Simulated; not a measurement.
Two isomers of CH5AlOSe: A = `C[O][AlH][SeH]`, B = `[AlH2][O]C[SeH]`.

Gas-phase electronic energies from the program, PBE0-D4/def2-TZVP geometries. CBS: MP2 limit from def2 TZ/QZ plus the TZ coupled-cluster correction, frozen cores. DFT in def2-TZVPP. B3LYP here is the variant with VWN-RPA as its local correlation; programs differ in this. For Se outer-core shells are correlated without core-valence functions, which leaves a few kJ/mol of doubt a bond. Scalar relativity is left out up to krypton. One conformer a species, not always the lowest. Close contacts that the SMILES don't draw, and that count in the energies: Se···Al 2.66 Å in `[AlH2][O]C[SeH]`.

(1) Which is lower in electronic energy at CCSD(T)/CBS, and by how much? (Best estimate.)

(2) Give E(B) − E(A) in kJ/mol with MP2/def2-TZVPP, HF/def2-TZVPP, PBE0-D4, r2SCAN-D4, B3LYP-D4, B2PLYP, PBE-D4. (Best estimate.)

Largest T1 diagnostic: 0.011.

## Answers

(1) Computed: A, by 143.0 kJ/mol.

(2) The calculation gave: MP2/def2-TZVPP 143.1, HF/def2-TZVPP 168.1, PBE0-D4 135.3, r2SCAN-D4 135.3, B3LYP-D4 141.6, B2PLYP 146.6, PBE-D4 126.4. None reverses the order clearly.

The D4 term adds −5.5 kJ/mol with B3LYP and −2.5 kJ/mol with PBE0; it sums over pairs of atoms, weighted by their polarisabilities, and B3LYP, whose exchange is more repulsive, gets the larger term. In def2-TZVPP, CCSD(T) changes the Hartree–Fock value by −27.6 kJ/mol (the triples alone add −6.1 kJ/mol) and MP2 changes it by −25.0 kJ/mol.

Wall times of runs on species here (9 atoms): PBE-D4/def2-TZVPP single point (2 runs), 1.9 to 2.2 s each; r2SCAN-D4/def2-TZVPP single point (2 runs), 3.9 s each; PBE0-D4/def2-TZVP relaxation (2 runs), 18 to 31 s each; PBE0-D4/def2-TZVP vibrational analysis, 2 min. They ran on 4 threads of Arm Neoverse V2 or Intel Xeon Platinum 8259CL. The hosts were shared, so the times are rough. The program was a development build.
